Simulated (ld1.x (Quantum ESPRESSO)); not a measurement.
# holmium: TM pseudisation with LDA (PZ), scalar-relativistic reference atom.

| Property | Result |
| --- | --- |
| Element | holmium (Ho) |
| Generator | ld1.x (Quantum ESPRESSO) 7.5 |
| Type | norm-conserving Troullier–Martins (Kleinman–Bylander form) |
| Functional | LDA (PZ) |
| Relativity | scalar-relativistic |
| Frozen core | [Xe] |
| Valence charge | 13 |
| Reference configuration | 4f11 5d0 6s1 6p0 (charge +1) |
| Partial waves | 6s (bound): rc 2.35 bohr; 6p (bound, empty): rc 4.20 bohr; 4f (bound): rc 1.20 bohr; 5d (bound, empty): rc 2.90 bohr |
| Local potential | the d channel |
| Core correction | Bessel-smoothed model core, default radius (core density twice the valence density) |

All-electron outer shells of the reference configuration (LDA (PZ), scalar-relativistic, ld1.x):

```json
{"shell": "5s", "level (eV)": "-57.19", "outermost node (bohr)": "0.62", "outermost maximum (bohr)": "1.13"}
{"shell": "5p", "level (eV)": "-32.64", "outermost node (bohr)": "0.66", "outermost maximum (bohr)": "1.29"}
{"shell": "4f", "level (eV)": "-9.95", "outermost node (bohr)": "–", "outermost maximum (bohr)": "0.52"}
{"shell": "6s", "level (eV)": "-9.23", "outermost node (bohr)": "1.54", "outermost maximum (bohr)": "3.14"}
{"shell": "5d", "level (eV)": "-7.04", "outermost node (bohr)": "0.75", "outermost maximum (bohr)": "2.00"}
{"shell": "6p", "level (eV)": "-5.60", "outermost node (bohr)": "1.86", "outermost maximum (bohr)": "4.09"}
```

Calculated quality:

```
Cutoffs needed      : 300 Ry and over 300 Ry (the cutoffs (Ry, on a coarse ladder) from which the occupation-weighted sum of valence levels, in a spherical-Bessel basis at the reference potential, stays within 10 and 1 mRy of its value at 400 Ry)
Ghost test          : ghost states, extra bound levels that the all-electron valence spectrum of the same l lacks: s at -22.3 eV, p at -5.2 eV; a true bound ghost makes a file unfit for plane-wave use (spherical-Bessel basis up to 400 Ry, 20 bohr box)
Configuration tests : 3 of 9 tests not solved or not reliable; not counted: 4f10 5d0 6s2 6p0 (solver errors, printed error -1.3 eV)
```

Generation and tests took about 2.8 s on one core of a shared server CPU.
